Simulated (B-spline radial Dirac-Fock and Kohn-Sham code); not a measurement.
# Radiative decay of the L1 hole in Ra²⁺

System: Ra²⁺ in the configuration [Xe] 4f14 5d10 6s2 6p6, inside a Watson sphere of charge -2 and radius 2.2 Å (a model of the Madelung potential; inside it an electron's potential energy is raised by 13.1 eV).

These are calculated numbers from a radial B-spline solver; the model is a relativistic independent-particle model: LDA orbitals of the hole state, radiative multipoles to third order, Auger rates from the Coulomb interaction with a continuum orbital, Dirac-Fock energies.

```
 line  multipole  energy (eV)  rate (s⁻¹)  share (%)
L1-L2         E1        754.7    4.06e+11     0.0136
L1-L3         E1       3794.1    1.29e+14       4.35
L1-M2         E1      14748.6    1.02e+15       34.3
L1-M3         E1      15446.9    9.85e+14       33.1
L1-M4         E2      15988.2    4.30e+13       1.45
L1-M5         E2      16130.9    6.41e+13       2.16
L1-N2         E1      18174.4    2.70e+14       9.07
L1-N3         E1      18353.6    2.92e+14       9.81
L1-N4         E2      18597.2    6.85e+12      0.231
L1-N5         E2      18630.5    1.10e+13      0.369
L1-O2         E1      19039.6    6.18e+13       2.08
L1-O3         E1      19078.6    6.75e+13       2.27
L1-O4         E2      19166.3    1.13e+12     0.0379
L1-O5         E2      19171.9    1.82e+12     0.0610
L1-P2         E1      19222.2    1.05e+13      0.353
L1-P3         E1      19228.4    1.11e+13      0.373
```

The listed lines hold 100.0 % of the radiative rate. The radiative width is 1.96 eV in the length form and 1.97 eV in the velocity form; the two differ because the transition energies are not eigenvalue differences of the potential that gave the orbitals.
